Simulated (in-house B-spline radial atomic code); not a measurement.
Ionisation energies along the 12-electron series, configuration [Ne] 3s2, as differences of self-consistent energies. NIST's values go from ground level to ground level; the uncertainty of those that are theory runs from under 0.1 % in few-electron ions to several per cent in heavy many-electron ones. Computed with a radial B-spline atomic code at the basis-set limit: non-relativistic Hartree-Fock, average of the configuration, point nuclei.

This level leaves out relativity, spin-orbit splitting included, which matters for heavy ions.

```
  ion  configuration after  ionisation energy (eV)  IE/(q+1)² (eV)  -ε less Coulomb ΔSCF (eV)  tabulated value (eV)    tabulated kind  computed minus tabulated (eV)
Pa79+             [Ne] 3s1                 10296.9          1.6089                    0.18292                 11660  tabulated theory                          -1363
 U80+             [Ne] 3s1                       ?               ?                          ?                     ?  tabulated theory                              ?
Np81+             [Ne] 3s1                 10802.5          1.6066                      0.183                 12320  tabulated theory                          -1518
Pu82+             [Ne] 3s1                       ?               ?                          ?                     ?  tabulated theory                              ?
Am83+             [Ne] 3s1                 11320.2          1.6043                    0.18308                 13000  tabulated theory                          -1680
Cm84+             [Ne] 3s1                 11583.6          1.6033                    0.18312                 13350  tabulated theory                          -1766
```

(1) Fill in the row of U80+.

(2) Fill in the row of Pu82+.

## Answers

(1) ionisation energy (eV): 10548.2; IE/(q+1)² (eV): 1.6077; -ε less Coulomb ΔSCF (eV): 0.18296; tabulated value (eV): 11990; computed minus tabulated (eV): -1442.

(2) ionisation energy (eV): 11059.8; IE/(q+1)² (eV): 1.6054; -ε less Coulomb ΔSCF (eV): 0.18304; tabulated value (eV): 12660; computed minus tabulated (eV): -1600.

Cost: 12 timed runs behind this needed 0.02 to 0.04 s of wall time each (median 0.04 s), on one thread (processor not recorded).
